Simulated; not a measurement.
```yaml
crystal:
  periodic: [false, false, false]
  atoms:
    - {symbol: C, position_ang: [-3.170577, 0.180775, 1.125095]}
    - {symbol: C, position_ang: [-2.439975, -1.006360, 1.288812]}
    - {symbol: C, position_ang: [-1.087701, -1.111139, 0.819263]}
    - {symbol: C, position_ang: [-0.325798, -2.307237, 0.974574]}
    - {symbol: C, position_ang: [0.987706, -2.391266, 0.511693]}
    - {symbol: C, position_ang: [1.585649, -1.257600, -0.131737]}
    - {symbol: C, position_ang: [2.898636, -1.269145, -0.621048]}
    - {symbol: O, position_ang: [3.423905, -0.195210, -1.214988]}
    - {symbol: C, position_ang: [2.753940, 0.946851, -1.384842]}
    - {symbol: C, position_ang: [1.432656, 1.085505, -0.939335]}
    - {symbol: C, position_ang: [0.681618, 2.296111, -1.103985]}
    - {symbol: C, position_ang: [-0.630722, 2.361865, -0.634906]}
    - {symbol: C, position_ang: [-1.241504, 1.243994, 0.007416]}
    - {symbol: C, position_ang: [-2.590130, 1.293171, 0.496183]}
    - {symbol: C, position_ang: [-0.497346, 0.028359, 0.176491]}
    - {symbol: C, position_ang: [0.830241, -0.047316, -0.294553]}
    - {symbol: H, position_ang: [-4.206549, 0.239805, 1.492604]}
    - {symbol: H, position_ang: [-2.905752, -1.873693, 1.784101]}
    - {symbol: H, position_ang: [-0.784412, -3.178596, 1.468146]}
    - {symbol: H, position_ang: [1.564754, -3.320675, 0.637931]}
    - {symbol: H, position_ang: [3.605171, -2.114258, -0.574534]}
    - {symbol: H, position_ang: [3.354963, 1.717450, -1.895253]}
    - {symbol: H, position_ang: [1.141139, 3.166388, -1.598129]}
    - {symbol: H, position_ang: [-1.206839, 3.291941, -0.761937]}
    - {symbol: H, position_ang: [-3.173082, 2.220266, 0.372949]}
basis:
  gaussian: {orbitals: def2-TZVP, initial_orbitals: start.molden}
total_charge: 2
magnetization: {spin_polarized: true, initial_magnetization: 1}
hamiltonian: {xc: pbe0, dispersion: d4}
scf: {omitted_lower_state_checks: [starts]}
output: {orbitals: {seedname: orbitals}}
```

The file start.molden holds the orbitals of an earlier run on this structure, at another level or in another basis.

```sh
$ dft run in.yaml --threads 4 --pin off --events-out ev --progress --plain --max-ram 6963MiB
```

Problem. Does this run fit into the memory that it is given?

Solution. No. It has 550 basis functions, and the program plans for 9 GiB where 7 GiB are given.

The PBE0-D4/def2-TZVP single point behind this (25 atoms in its input) lasted 8 s of wall time on 4 threads of Intel Xeon 6975P-C. The host was shared, and the program was a development build.
